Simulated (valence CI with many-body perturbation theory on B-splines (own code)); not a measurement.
Forbidden lines of Bh93+

Computed by configuration interaction combined with many-body perturbation theory (CI+MBPT): four valence electrons over a frozen Dirac-Fock core [Ne], a basis of 11 s, 11 p, 9 d, 7 f, 5 g, 2 h, 1 i functions for each j, with the one-electron correlation potential Σ1, the two-electron term Σ2, the three-electron term Σ3, Breit, model QED; selected CI, second order for the rest (own B-spline code, finite nucleus).

The last digits are not significant, and no measured levels were compared; by estimate large intervals hold to a few tenths of a per cent, small ones and those within an open d or f shell to about a per cent.

Lines 1 to 24 of 24 in falling wavelength, among levels below 437.94 Ry, chosen from the decays that carry over 1 % of a level's rate. Wavelengths and rates use the calculated energies. Electric multipoles are in the length gauge, E1 and E2 with the static RPA response of the core. S is in atomic units (e²a₀⁴ for E2 and M2, e²a₀⁶ for E3), for M1 in squared Bohr magnetons. Weak lines are less certain than strong ones. Lines between different terms over intervals too small for the method are left out, as are lines whose strength nearly cancels.

Levels are named by their leading jj configuration (3d3/2^4 stands for four electrons in 3d with j = 3/2), which in mixed levels can hold well under half, so a name can repeat and another be missing. Letters in brackets count levels of one name in rising energy.

```tsv
λ vac (Å)	Upper	Lower	Type	A (s⁻¹)	S (a.u.)
5.544	(3s 3p1/2 3p3/2 3d5/2) J=4 [a]	(3s 3p1/2^2 3d5/2) J=3	M1	5.30e+10	3.01e+00
5.479	(3s 3p1/2 3p3/2 3d3/2) J=0	(3s 3p1/2^2 3d3/2) J=1	M1	5.46e+10	3.33e-01
5.472	(3s 3p1/2 3p3/2 3d3/2) J=1 [a]	(3s 3p1/2^2 3d3/2) J=1	M1	5.13e+10	9.34e-01
5.457	(3s 3p1/2 3p3/2 3d5/2) J=5	(3s 3p1/2^2 3d5/2) J=3	E2	6.86e+09	3.26e-04
5.433	(3s 3p1/2 3p3/2 3d5/2) J=1 [a]	(3s 3p1/2^2 3d5/2) J=2	M1	4.89e+10	8.72e-01
5.418	(3s^2 3p3/2 3d5/2) J=4	(3s^2 3p1/2 3d5/2) J=3	M1	5.03e+10	2.67e+00
5.418	(3s^2 3p3/2 3d5/2) J=4	(3s^2 3p1/2 3d5/2) J=3	E2	2.91e+09	1.09e-04
5.414	(3s 3p1/2 3p3/2 3d3/2) J=4	(3s 3p1/2^2 3d3/2) J=2	E2	7.62e+09	2.85e-04
5.408	(3s^2 3p3/2 3d5/2) J=4	(3s^2 3p1/2 3d5/2) J=2	E2	5.43e+09	2.02e-04
5.389	(3s^2 3p1/2 3p3/2) J=1	(3s^2 3p1/2^2) J=0	M1	6.62e+10	1.15e+00
5.366	(3s^2 3p3/2 3d5/2) J=2	(3s^2 3p1/2 3d5/2) J=2	M1	3.91e+10	1.12e+00
5.360	(3s^2 3p1/2 3p3/2) J=2	(3s^2 3p1/2^2) J=0	E2	7.19e+09	1.42e-04
5.352	(3s^2 3p3/2^2) J=2	(3s^2 3p1/2 3p3/2) J=2	M1	5.03e+10	1.43e+00
5.352	(3s^2 3p3/2^2) J=2	(3s^2 3p1/2 3p3/2) J=2	E2	1.27e+10	2.48e-04
5.323	(3s^2 3p3/2^2) J=2	(3s^2 3p1/2 3p3/2) J=1	M1	5.04e+10	1.41e+00
5.323	(3s^2 3p3/2^2) J=2	(3s^2 3p1/2 3p3/2) J=1	E2	5.48e+09	1.05e-04
5.278	(3s^2 3p3/2^2) J=0	(3s^2 3p1/2 3p3/2) J=2	E2	1.90e+10	6.96e-05
5.257	(3s^2 3p3/2 3d5/2) J=1	(3s^2 3p1/2 3d5/2) J=2	M1	5.12e+10	8.27e-01
5.250	(3s^2 3p3/2^2) J=0	(3s^2 3p1/2 3p3/2) J=1	M1	1.04e+11	5.59e-01
4.180	(3s 3p1/2 3p3/2 3d3/2) J=4	(3s^2 3p1/2 3p3/2) J=2	E2	1.73e+10	1.77e-04
4.160	(3s 3p1/2 3d3/2^2) J=3	(3s^2 3p1/2 3d3/2) J=2	E2	2.86e+10	2.23e-04
4.147	(3s 3p1/2^2 3d3/2) J=2	(3s^2 3p1/2^2) J=0	E2	2.18e+10	1.19e-04
3.593	(3s 3p1/2 3p3/2 3d5/2) J=1 [a]	(3s^2 3p1/2 3p3/2) J=1	E2	5.94e+10	9.52e-05
3.574	(3s 3p1/2^2 3d5/2) J=2	(3s^2 3p1/2^2) J=0	E2	7.80e+10	2.03e-04
```

Run time: the run behind this took 3.2 min of wall time on one thread of Arm Neoverse V2. The host was shared with other jobs.
